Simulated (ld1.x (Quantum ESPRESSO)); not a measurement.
Building the PAW potential for platinum (LDA (PZ), scalar-relativistic).

```
Element                 : Pt (Z = 78)
Generator               : ld1.x (Quantum ESPRESSO) 7.5
Type                    : PAW
Functional              : LDA (PZ)
Relativity              : scalar-relativistic
Frozen core             : [Kr] 4d10 4f14 5s2
Valence charge          : 16
Reference configuration : 5p6 5d9 6s1 6p0
Partial waves           : 6s (bound): rcut 2.35, rcutus 2.60 bohr; 6s channel at 1.5 Ry: rcut 2.35, rcutus 2.60 bohr; 5p (bound): rcut 1.45, rcutus 1.65 bohr; 6p (bound, empty): rcut 1.45, rcutus 1.65 bohr; 5d (bound): rcut 1.55, rcutus 1.80 bohr; 5d channel at 1.1 Ry: rcut 1.55, rcutus 1.80 bohr
Local potential         : all-electron potential smoothed inside 2.15 bohr (lloc = -1)
Core correction         : Bessel-smoothed model core inside 0.95 bohr
Augmentation charge     : PSQ, inside the norm-conserving radii
```

All-electron outer shells of the reference configuration (LDA (PZ), scalar-relativistic, ld1.x):

```tsv
shell	level (eV)	outermost node (bohr)	outermost maximum (bohr)
5s	-102.20	0.49	0.87
4f	-70.51	–	0.38
5p	-56.29	0.53	0.98
5d	-6.38	0.57	1.26
6s	-5.97	1.14	2.38
6p	-0.96	1.36	3.55
```

**Question.** Does this generation succeed?

**Answer.** No. ld1.x (Quantum ESPRESSO) 7.5 stopped with "new_paw_hamiltonian: negative rho": the spherical valence density built from the smooth waves and the augmentation charge turned negative at some radius.

The calculation behind this lasted 0.32 s of wall time on one thread (processor not recorded).
